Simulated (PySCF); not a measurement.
**Correlation energy of Yb (ytterbium, neutral)**

[Xe] 4f13 5d1 6s2, one real determinant (an excited configuration). All numbers are calculated (PySCF 2.14, a scalar-relativistic core potential, in def2-SVP with the def2 core potential (28 electrons) (10s7p4d3f1g, 81 functions)). Frozen: 4s2 4p6 4d10; 24 electrons correlated.

```json
{"level": "CCSD", "correlation energy (mhartree)": "-625.00"}
{"level": "(T)", "correlation energy (mhartree)": "-33.14"}
{"level": "CCSD(T)", "correlation energy (mhartree)": "-658.14"}
```

Diagnostics: T1 = 0.020, D1 = 0.0854, largest double amplitude 0.086.

The real determinant used has ⟨L²⟩ near 18 against 30 for a pure H term, so it mixes terms. Spin-orbit coupling, absent here, splits the open shell strongly.

Cost of the coupled-cluster step: roughly 4 core-minutes, for 24 correlated electrons.

The reference is one real determinant that mixes LS terms of this configuration.
